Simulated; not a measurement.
Ra, configuration [Rn] 7s2. All-electron calculation, Dirac Kohn-Sham, LDA (Slater exchange, Perdew-Wang correlation), spin-unpolarised, spherical densities, point nucleus; speed of light set to 13703.6 atomic units (100 times the physical value, a model run). Program: a radial shooting solver on a logarithmic mesh with Libxc functionals.

Normalised radial functions P(r) = r R(r) (large component), r in bohr:

```
   r/bohr * 5d3/2, o 6s1/2 (the largest magnitude, 1.17, reaches the edge; | marks zero, & curves that meet)
0.0005687                             &
0.0006673                             &
0.0007894                             &
0.0009264                             *o
 0.001096                             *o
 0.001286                             *o
 0.001509                             *o
 0.001785                             *o
 0.002095                             *o
 0.002478                             *o
 0.002908                             *o
 0.003413                             * o
 0.004037                             * o
 0.004738                             * o
 0.005604                             * o
 0.006577                             * o
 0.007718                             * o
  0.00913                             * o
  0.01071                             * o
  0.01267                             * o
  0.01487                             * o
  0.01745                             |&
  0.02065                             o*
  0.02423                            o|*
  0.02866                           o | *
  0.03363                          o  |  *
  0.03947                          o  |   *
  0.04669                         o   |    *
  0.05479                         o   |      *
  0.06481                          o  |       *
  0.07606                            o|         *
  0.08926                             |o        *
   0.1056                             |   o     *
   0.1239                             |    o  *
   0.1454                             |    &
    0.172                            *|  o
   0.2019                       *     o
   0.2388                 *       o   |
   0.2802              *       o      |
   0.3288               *      o      |
    0.389                    *    o   |
   0.4565                            *| o
     0.54                             |       o*
   0.6337                             |          o      *
   0.7436                             |         o              *
   0.8797                             |   o                      *
    1.032                         o   |                        *
    1.221                 o           |                   *
    1.433           o                 |             *
    1.682         o                   |        *
    1.989          o                  |    *
    2.334              o              | *
    2.762                   o         |*
    3.241                       o     *
    3.803                          o  *
    4.499                            o*
    5.279                             &
    6.245                             &
    7.329                             &
      8.6                             &
    10.17                             &
    11.94                             &
    14.12                             &
    16.57                             &
```

5d3/2: eigenvalue -76.725 eV, 2 radial nodes at r = 0.169, 0.464 bohr, <r> = 0.985 bohr, 90 % of the charge inside 1.44 bohr. 6s1/2: eigenvalue -28.605 eV, 5 radial nodes at r = 0.0218, 0.0809, 0.200, 0.437, 0.962 bohr, <r> = 1.88 bohr, 90 % of the charge inside 2.67 bohr.

Cost: the calculation behind this needed 0.22 s of wall time on one thread (processor not recorded).
